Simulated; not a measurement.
Input:

Input:
```yaml
crystal:
  periodic: [false, false, false]
  atoms:
    - {symbol: C, position_ang: [1.91888981, -2.25485587, 1.56721294]}
    - {symbol: C, position_ang: [1.14785210, -1.34896913, 0.93741953]}
    - {symbol: C, position_ang: [0.43884800, -0.51600085, 0.35837468]}
    - {symbol: C, position_ang: [-0.32967613, 0.38687152, -0.26941064]}
    - {symbol: C, position_ang: [-1.02661763, 1.20520647, -0.83921521]}
    - {symbol: C, position_ang: [-1.85567057, 2.18142605, -1.51544813]}
    - {symbol: H, position_ang: [2.61082921, -2.87963713, 1.01633734]}
    - {symbol: H, position_ang: [1.86744570, -2.38270886, 2.64126252]}
    - {symbol: H, position_ang: [-1.81019266, 2.05272465, -2.59955952]}
    - {symbol: H, position_ang: [-2.90047276, 2.08863141, -1.20784807]}
    - {symbol: H, position_ang: [-1.52936317, 3.19892094, -1.28379142]}
basis:
  gaussian:
    orbitals: def2-TZVPD
hamiltonian:
  xc: {name: LC-wPBE}
magnetization: {spin_polarized: true, initial_magnetization: 1}
output: {forces: true}
```

**Question.** Which total energy does the run end on?

**Answer.** -231.38282 Eh (LC-wPBE/def2-TZVPD). The basis has 267 functions.
